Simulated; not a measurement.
`C[O][In]([Cl])[Br]` and `[Cl][In]([Cl])[Br]` differ in one atom or group.

PBE0-D4/def2-TZVP geometries, multiplicity 1. Each molecule was computed in one conformer, which needn't be the lowest.

Elements past krypton have def2 core potentials. Scalar relativity is left out up to krypton.

```csv
property,`C[O][In]([Cl])[Br]`
HOMO energy (B3LYP/def2-TZVPP) / eV,-7.94
HOMO energy (ωB97M-V/def2-TZVPP) / eV,-10.55
LUMO energy (PBE/def2-TZVPP) / eV,-3.42
HOMO–LUMO gap (B3LYP/def2-TZVPP) / eV,5.08
size of the dipole moment (PBE/def2-TZVPP) / D,1.56
HOMO energy (PBE0/def2-TZVPP) / eV,-8.17
```

Problem. Give the same properties after the change, and the shifts. (An estimate is asked.)

Solution. Computed: 
```json
{"property": "HOMO energy (B3LYP/def2-TZVPP) / eV", "`[Cl][In]([Cl])[Br]`": "-8.69", "shift": "-0.75"}
{"property": "HOMO energy (ωB97M-V/def2-TZVPP) / eV", "`[Cl][In]([Cl])[Br]`": "-11.19", "shift": "-0.64"}
{"property": "LUMO energy (PBE/def2-TZVPP) / eV", "`[Cl][In]([Cl])[Br]`": "-3.77", "shift": "-0.35"}
{"property": "HOMO–LUMO gap (B3LYP/def2-TZVPP) / eV", "`[Cl][In]([Cl])[Br]`": "5.47", "shift": "0.39"}
{"property": "size of the dipole moment (PBE/def2-TZVPP) / D", "`[Cl][In]([Cl])[Br]`": "0.45", "shift": "-1.11"}
{"property": "HOMO energy (PBE0/def2-TZVPP) / eV", "`[Cl][In]([Cl])[Br]`": "-8.98", "shift": "-0.81"}
```

With PBE0 the HOMO falls by 0.81 eV and the LUMO falls by 0.36 eV, so the gap widens by about 0.45 eV. PBE moves the HOMO by -0.99 eV and ωB97M-V by -0.64 eV. The zero-point energy changes by -105.3 kJ/mol with -12 modes. Dipoles are sizes alone; their direction can turn.

B3LYP here is the variant with VWN-RPA as its local correlation; programs differ in this.

Spin–orbit coupling is left out; it splits and shifts lone-pair levels of the heavy atoms by tenths of an eV.

Wall-clock times of runs on species here (4 to 8 atoms): PBE0-D4/def2-TZVPP single point (2 runs), 3 to 8 s each on 2 to 4 threads; B97M-V/def2-TZVPP single point (2 runs), 7 to 16 s each on 2 to 4 threads; PBE0-D4/def2-TZVP relaxation (2 runs), 19 to 32 s each on 2 to 4 threads, plus one NVIDIA H100 GPU for one of the runs; PBE0-D4/def2-TZVP vibrational analysis (2 runs), 75 s to 2.2 min each on 2 to 4 threads, plus one NVIDIA H100 GPU for one of the runs. The processor was AMD EPYC 7R13 (where recorded). Some hosts and some GPUs were shared, and the program was a development build.
